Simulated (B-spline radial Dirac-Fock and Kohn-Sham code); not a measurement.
# Cross section and asymmetry of the 6s subshell of Fr⁶⁺

System: Fr⁶⁺, configuration [Xe] 4f14 5d10 6s2 6p1. The computed 6s threshold is 93.86 eV; without correlation, outer thresholds are uncertain by 1 to 2 eV. With an open shell the threshold is an average over the terms of the final ion.

Input file task.json (cfg lists n, l and occupation; rrms is the nuclear radius in fm):

```json
{"items": [{
  "Z": 87,
  "q": 6,
  "cfg": [[1, 0, 2], [2, 0, 2], [2, 1, 6], [3, 0, 2], [3, 1, 6], [3, 2, 10], [4, 0, 2], [4, 1, 6], [4, 2, 10], [4, 3, 14], [5, 0, 2], [5, 1, 6], [5, 2, 10], [6, 0, 2], [6, 1, 1]],
  "A": 223,
  "rrms": 5.6951,
  "do": ["binding", "quiet", "photo", "scan"],
  "hv": [48.7, 57.5, 62.2, 98.3, 118.0, 257.0, 297.0, 322.0, 543.0, 657.0, 782.0, 925.0, 1210.0, 1580.0, 1770.0, 3200.0, 3230.0, 6570.0, 7530.0, 12200.0, 22800.0, 37900.0, 118000.0]
}]}
```

Command: `python xray_run.py task.json out`

Calculated with an atomic code on a B-spline grid, using Dirac-Hartree-Slater photoionisation with all multipoles and Dirac-Fock thresholds. Interchannel coupling and autoionising resonances are not included, so magnitudes near threshold are approximate.

Q: How do σ and β run from threshold to 400 eV kinetic energy?

A: The cross section shows no minimum in this range. It is largest at the lowest energy, 0.0625 Mb. β ranges from 0.30 (at 1.5 eV) to 1.60.

```
kinetic energy (eV)  σ (Mb)     β
                1.5  0.0625  0.30
                1.9  0.0624  0.31
                2.3  0.0622  0.32
                2.9  0.0620  0.33
                3.7  0.0617  0.35
                4.6  0.0615  0.37
                5.7  0.0613  0.40
                7.2  0.0611  0.44
                9.0  0.0605  0.48
               11.2  0.0591  0.52
               14.0  0.0566  0.55
               17.5  0.0535  0.56
               21.9  0.0523  0.61
               27.4  0.0522  0.72
               34.2  0.0491  0.78
               42.8  0.0474  0.88
               53.5  0.0445  0.96
               66.9  0.0411  1.05
               83.7  0.0375  1.14
              104.7  0.0337  1.24
              130.9  0.0292  1.32
              163.6  0.0245  1.39
              204.6  0.0201  1.44
              255.8  0.0162  1.49
              319.9  0.0131  1.54
              400.0  0.0104  1.60
```

Run: 8.8 s of CPU time on 1 thread of Neoverse-N1 (shared host), peak memory 0.45 GiB.
